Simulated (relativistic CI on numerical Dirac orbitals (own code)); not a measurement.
# Level scheme of Es26+

Calculated at this level of theory: Dirac-Coulomb-Breit CI, separate exchange-only KLI orbitals for each configuration, model QED (radiative potential, 1s self-energy scaled to tabulated hydrogen-like ionisation energies), unscaled Slater integrals (own radial code, finite nucleus).

Configuration list (outside the closed core [Kr] 4d10 4f14): 5s2 5p6 5d5, 5s2 5p6 5d4 5f, 5s2 5p5 5d6, 5s2 5p6 5d4 6s, 5s2 5p6 5d4 5g, 5s 5p6 5d6, 5s2 5p5 5d5 5f, 5s2 5p6 5d4 6p, 5s2 5p6 5d3 5f 6s, 5s2 5p5 5d5 5g, 5s 5p6 5d5 5f, 5s2 5p6 5d3 6s 6p, 5s2 5p6 5d4 6d, 5s2 5p6 5d4 7s, 5s2 5p6 5d3 6s2, 5s2 5p6 5d2 5f 6s2, 5s2 5p6 5d2 5g 6s2, 5s2 5p5 5d3 5f 6s2, 5p6 5d7, 5p5 5d8, 5p5 5d7 5f. Double excitations out of closed p, d and f shells are left out; levels of such configurations are missing from the list, as are those of other unlisted configurations, and high levels can miss mixing partners. These lack a partner that the ground configuration has and come out too high: 5s2 5p5 5d5 5g.

The lowest level is 5s2 5p6 5d5 4P_5/2, with 25 % of that term; Hund's rules for 5s2 5p6 5d5 give 6S with J = 5/2, of which the calculation keeps J, while another term leads.

| No. | Configuration | Term | J | E (cm⁻¹) | % | Lifetime (s) | jj configuration (%) |
| --- | --- | --- | --- | --- | --- | --- | --- |
| 1 | 5s2 5p6 5d5 | 4P | 5/2 | 0 | 25 |  | 5d5/2 (95) |
| 2 | 5s2 5p6 5d5 | 6S | 5/2 | 106876 | 36 | 2.37e-05 | 5d3/2^3 5d5/2^2 (92) |
| 3 | 5s2 5p6 5d5 | 4G | 7/2 | 132997 | 33 | 4.62e-05 | 5d3/2^3 5d5/2^2 (98) |
| 4 | 5s2 5p6 5d5 | 4D | 3/2 | 137320 | 41 | 2.01e-05 | 5d3/2^3 5d5/2^2 (98) |
| 5 | 5s2 5p6 5d5 | 2H | 11/2 | 137377 | 42 |  | 5d3/2^3 5d5/2^2 (98) |
| 6 | 5s2 5p6 5d5 | 2G | 9/2 | 147465 | 31 | 1.35e-02 | 5d3/2^3 5d5/2^2 (96) |
| 7 | 5s2 5p6 5d5 | 2D | 5/2 | 155561 | 31 | 5.12e-04 | 5d3/2^3 5d5/2^2 (94) |
| 8 | 5s2 5p6 5d5 | 4P | 1/2 | 162695 | 41 | 2.01e-03 | 5d3/2^3 5d5/2^2 (91) |
| 9 | 5s2 5p6 5d5 | 2F | 7/2 | 164913 | 39 | 8.61e-04 | 5d3/2^3 5d5/2^2 (97) |
| 10 | 5s2 5p6 5d5 | 2D | 3/2 | 204193 | 59 | 1.37e-04 | 5d3/2^3 5d5/2^2 (89) |
| 11 | 5s2 5p6 5d5 | 6S | 5/2 | 239922 | 32 | 1.04e-05 | 5d3/2^2 5d5/2^3 (91) |
| 12 | 5s2 5p6 5d5 | 4D | 7/2 | 257346 | 52 | 1.91e-05 | 5d3/2^2 5d5/2^3 (98) |
| 13 | 5s2 5p6 5d5 | 2I | 11/2 | 259550 | 49 | 2.83e-05 | 5d3/2^2 5d5/2^3 (98) |
| 14 | 5s2 5p6 5d5 | 4G | 9/2 | 263853 | 61 | 2.85e-05 | 5d3/2^2 5d5/2^3 (96) |
| 15 | 5s2 5p6 5d5 | 2I | 13/2 | 272179 | 99 | 1.37e-04 | 5d3/2^2 5d5/2^3 (99) |
| 16 | 5s2 5p6 5d5 | 4D | 1/2 | 272214 | 76 | 1.52e-05 | 5d3/2^2 5d5/2^3 (97) |
| 17 | 5s2 5p6 5d5 | 2F | 5/2 | 279350 | 42 | 1.90e-05 | 5d3/2^2 5d5/2^3 (97) |
| 18 | 5s2 5p6 5d5 | 4P | 3/2 | 280127 | 53 | 1.01e-05 | 5d3/2^2 5d5/2^3 (97) |
| 19 | 5s2 5p6 5d5 | 2H | 9/2 | 294382 | 51 | 1.49e-05 | 5d3/2^2 5d5/2^3 (99) |
| 20 | 5s2 5p6 5d5 | 2G | 7/2 | 296558 | 60 | 5.27e-05 | 5d3/2^2 5d5/2^3 (99) |
| 21 | 5s2 5p6 5d5 | 4F | 5/2 | 302395 | 64 | 1.48e-05 | 5d3/2^2 5d5/2^3 (98) |
| 22 | 5s2 5p6 5d5 | 2D | 3/2 | 302437 | 84 | 3.64e-05 | 5d3/2^2 5d5/2^3 (89) |
| 23 | 5s2 5p6 5d5 | 4P | 1/2 | 316884 | 44 | 1.90e-05 | 5d3/2^2 5d5/2^3 (86) |
| 24 | 5s2 5p6 5d5 | 2G | 7/2 | 318176 | 46 | 2.67e-05 | 5d3/2^2 5d5/2^3 (96) |
| 25 | 5s2 5p6 5d5 | 2G | 9/2 | 334721 | 78 | 4.88e-05 | 5d3/2^2 5d5/2^3 (97) |
| 26 | 5s2 5p6 5d5 | 2P | 3/2 | 366012 | 74 | 4.49e-05 | 5d3/2^2 5d5/2^3 (97) |
| 27 | 5s2 5p6 5d5 | 2D | 5/2 | 375211 | 75 | 2.15e-05 | 5d3/2^2 5d5/2^3 (89) |
| 28 | 5s2 5p6 5d5 | 4P | 5/2 | 397104 | 33 | 6.36e-06 | 5d3/2 5d5/2^4 (92) |
| 29 | 5s2 5p6 5d5 | 2F | 7/2 | 415734 | 29 | 9.16e-06 | 5d3/2 5d5/2^4 (98) |
| 30 | 5s2 5p6 5d5 | 2H | 11/2 | 420523 | 56 | 1.13e-05 | 5d3/2 5d5/2^4 (98) |
| 31 | 5s2 5p6 5d5 | 2D | 3/2 | 423184 | 31 | 7.35e-06 | 5d3/2 5d5/2^4 (97) |
| 32 | 5s2 5p6 5d5 | 2G | 9/2 | 434535 | 53 | 1.31e-05 | 5d3/2 5d5/2^4 (96) |
| 33 | 5s2 5p6 5d5 | 2D | 5/2 | 445351 | 61 | 1.13e-05 | 5d3/2 5d5/2^4 (92) |
| 34 | 5s2 5p6 5d5 | 2G | 7/2 | 451056 | 53 | 1.28e-05 | 5d3/2 5d5/2^4 (97) |
| 35 | 5s2 5p6 5d5 | 2P | 1/2 | 467460 | 50 | 1.24e-05 | 5d3/2 5d5/2^4 (91) |
| 36 | 5s2 5p6 5d5 | 2D | 3/2 | 506511 | 75 | 8.85e-06 | 5d3/2 5d5/2^4 (95) |
| 37 | 5s2 5p6 5d5 | 2D | 5/2 | 573808 | 41 | 5.08e-06 | 5d5/2^5 (95) |
| 38 | 5p5 5d6(3F) | 4G° | 11/2 | 1103702 | 40 | 2.61e-10 | 5p3/2^3 5d5/2^2 (91) |
| 39 | 5p5 5d6(1D) | 2D° | 5/2 | 1121682 | 29 | 2.23e-10 | 5p3/2^3 5d5/2^2 (94) |
| 40 | 5p5 5d6(3P) | 4D° | 7/2 | 1123103 | 37 | 5.97e-11 | 5p3/2^3 5d5/2^2 (87) |
| 41 | 5p5 5d6(3F) | 4F° | 9/2 | 1131149 | 40 | 2.26e-10 | 5p3/2^3 5d5/2^2 (92) |
| 42 | 5p5 5d6(1D) | 2P° | 1/2 | 1152667 | 39 | 2.51e-10 | 5p3/2^3 5d5/2^2 (93) |
| 43 | 5p5 5d6(3F) | 2D° | 5/2 | 1169411 | 11 | 1.72e-11 | 5p3/2^3 5d5/2^2 (44) |
| 44 | 5p5 5d6(3P) | 4D° | 7/2 | 1179532 | 32 | 3.36e-11 | 5p3/2^3 5d5/2^2 (85) |
| 45 | 5p5 5d6(1S) | 2P° | 3/2 | 1189087 | 23 | 1.52e-11 | 5p3/2^3 5d5/2^2 (73) |

Energies count from the lowest computed level; ° marks odd parity; lifetimes are radiative, by E1, M1, E2, M2, E3 decay to levels of this space only; some are left blank where a channel outside the calculation adds to the decay or the decay crosses a small, uncertain gap. Percentages are summed over parent terms; the parents shown are those of the largest component, closed shells are left out there. Filled j subshells are mostly left out of the jj labels.

The mean weight of the leading LS term, summed over parents, in these 45 levels is 48 %, and that of the leading jj configuration (from the same eigenvectors) 93 %, so jj coupling describes them better and the LS labels are nominal.

At this charge energies of transitions that change n are usually good to better than 1 %, and those within a shell (Δn = 0) to a few per cent. Terms inside the open d or f shell come out 10 to 20 % too wide with unscaled integrals.

LS names give the leading component of a level, which can be under half, so a name can repeat, a term be missing and a line seem to break the LS rules.

The calculation behind this took 27 s (wall time) on one thread of Arm Neoverse N1. The host was shared with other jobs.
